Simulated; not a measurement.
Species: Db V. Configuration: [Rn] 5f14 6d1.

All-electron calculation, scalar-relativistic Kohn-Sham, PBE, spin-polarised, spherical densities, point nucleus; open shells are filled with parallel spins first (spin-orbit coupling, left out, can overturn this in heavy ions). Program: a radial shooting solver on a logarithmic mesh with Libxc functionals.

Energy parts (hartree):
part                        energy
total                  -39516.6596
kinetic                 50225.8624
electron-nucleus      -103344.2170
Hartree                 14204.8328
exchange-correlation     -603.1378

Orbitals (lengths in bohr, moments of r in powers of bohr; r(90%) holds 90 % of the orbital's charge):
orbital  occ.  eigenvalue (hartree)  r(90%)
1s down     1             -5968.718  0.0207
1s up       1             -5968.718  0.0207
2s up       1             -1179.181  0.0727
2s down     1             -1179.180  0.0727
2p up       3             -920.1623  0.0743
2p down     3             -920.1614  0.0743
3s up       1             -310.9112   0.177
3s down     1             -310.9110   0.177
3p up       3             -241.1760   0.192
3p down     3             -241.1758   0.192
3d up       5             -193.7565   0.181
3d down     5             -193.7560   0.181
4s up       1             -86.32653   0.367
4s down     1             -86.32585   0.367
4p up       3             -63.73948   0.408
4p down     3             -63.73888   0.408
4d up       5             -45.66519   0.431
4d down     5             -45.66445   0.431
4f up       7             -27.99087   0.428
4f down     7             -27.99020   0.428
5s up       1             -21.81168   0.724
5s down     1             -21.81000   0.724
5p up       3             -14.47176   0.836
5p down     3             -14.47043   0.836
5d up       5              -8.12341   0.977
5d down     5              -8.12213   0.976
6s up       1              -4.56674    1.56
6s down     1              -4.55589    1.56
6p up       3              -2.79972    1.98
6p down     3              -2.77755    1.98
5f up       7              -2.32542    1.39
5f down     7              -2.31984    1.38
6d up       1              -1.41463    2.87
6d down     0              -1.38269    2.86

The highest occupied level is 6d up at -38.494 eV. Spin moment in Bohr magnetons: 1. The density falls to 0.001 e/bohr^3 at r = 3.26 bohr. For comparison, the ionisation energy in NIST's Atomic Spectra Database is 43 eV (theoretical). In exact Kohn-Sham theory the highest level is minus the ionisation energy, but local and semilocal functionals leave it too shallow, through self-interaction and a potential that decays too fast; potentials with the right tail come closer.

Run time: the calculation behind this took 0.41 s of wall time on one thread (processor not recorded).
